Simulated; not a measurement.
All-electron atom: Es50+ in [Kr] 4d10 4f3 (the NIST ground configuration). Method: Dirac Kohn-Sham, PBE, spin-unpolarised, spherical densities, point nucleus; open shells are shared between the two j in proportion to 2j + 1; computed with a radial shooting solver on a logarithmic mesh with Libxc functionals.

Radial electron density D(r) = 4 pi r^2 rho(r):

| r (bohr) | D(r) (e/bohr) |
|---|---|
| 0.0008425 | 28.79 |
| 0.0009576 | 33.57 |
| 0.001088 | 39.02 |
| 0.001237 | 45.20 |
| 0.001406 | 52.14 |
| 0.001598 | 59.88 |
| 0.001802 | 67.84 |
| 0.002048 | 77.07 |
| 0.002327 | 86.97 |
| 0.002645 | 97.40 |
| 0.003006 | 108.2 |
| 0.003417 | 119.0 |
| 0.003852 | 128.8 |
| 0.004378 | 138.6 |
| 0.004976 | 147.1 |
| 0.005656 | 154.0 |
| 0.006428 | 158.6 |
| 0.007306 | 160.7 |
| 0.008303 | 160.1 |
| 0.009362 | 157.3 |
| 0.01064 | 152.6 |
| 0.01209 | 146.9 |
| 0.01374 | 141.9 |
| 0.01562 | 139.0 |
| 0.01775 | 139.9 |
| 0.02002 | 145.0 |
| 0.02275 | 154.8 |
| 0.02586 | 167.8 |
| 0.02939 | 181.2 |
| 0.0334 | 191.4 |
| 0.03796 | 195.1 |
| 0.0428 | 191.4 |
| 0.04865 | 181.1 |
| 0.05529 | 168.6 |
| 0.06284 | 160.1 |
| 0.07142 | 160.2 |
| 0.08118 | 169.3 |
| 0.09153 | 180.8 |
| 0.104 | 186.7 |
| 0.1182 | 177.9 |
| 0.1344 | 153.8 |
| 0.1527 | 123.0 |
| 0.1736 | 99.16 |
| 0.1973 | 91.11 |
| 0.2224 | 95.74 |
| 0.2528 | 102.2 |
| 0.2873 | 98.20 |
| 0.3266 | 79.94 |
| 0.3712 | 53.69 |
| 0.4218 | 29.25 |
| 0.4756 | 13.50 |
| 0.5406 | 4.667 |
| 0.6144 | 1.233 |
| 0.6983 | 0.2410 |
| 0.7936 | 0.03366 |
| 0.902 | 0.003228 |
| 1.017 | 0.0002449 |

D(r) has 4 maxima, at r = 0.00760, 0.0380, 0.104, 0.261 bohr, and minima at 0.0163, 0.0670, 0.197 bohr, inside which lie 2.12, 10.90, 29.67 electrons.

Timing: the run behind this took 0.14 s (wall time) on one thread (processor not recorded).
